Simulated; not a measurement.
All-electron atom: the actinium ion Ac53+ in [Kr].

Method: scalar-relativistic Kohn-Sham, exchange-only LDA, spin-polarised, spherical densities, point nucleus; computed with a radial shooting solver on a logarithmic mesh with Libxc functionals.

Energy parts (Ry):
total: -47132.4799
kinetic: 55424.0594
electron-nucleus: -110692.7689
Hartree: 8757.7958
exchange: -621.5662

Orbitals (lengths in bohr, moments of r in powers of bohr; r(max) is where P^2 peaks):
| orbital | occ. | eigenvalue (Ry) | r(max) |
|---|---|---|---|
| 1s | 2 | -8078.598 | 0.008610 |
| 2s | 2 | -1662.954 | 0.05077 |
| 2p | 6 | -1430.254 | 0.04302 |
| 3s | 2 | -564.1071 | 0.1426 |
| 3p | 6 | -498.4531 | 0.1442 |
| 3d | 10 | -440.8470 | 0.1172 |
| 4s | 2 | -267.0111 | 0.3022 |
| 4p | 6 | -242.6369 | 0.3155 |

The highest occupied level is 4p at -3301.2 eV. Summed over all electrons, <r^2> = 1.388 bohr^2, which gives a Langevin (diamagnetic) susceptibility term of -1.1 x 10^-6 cm^3/mol. The density falls to 0.001 e/bohr^3 at r = 0.83 bohr.

Run time: the calculation behind this took 0.19 s of wall time on one thread (processor not recorded).
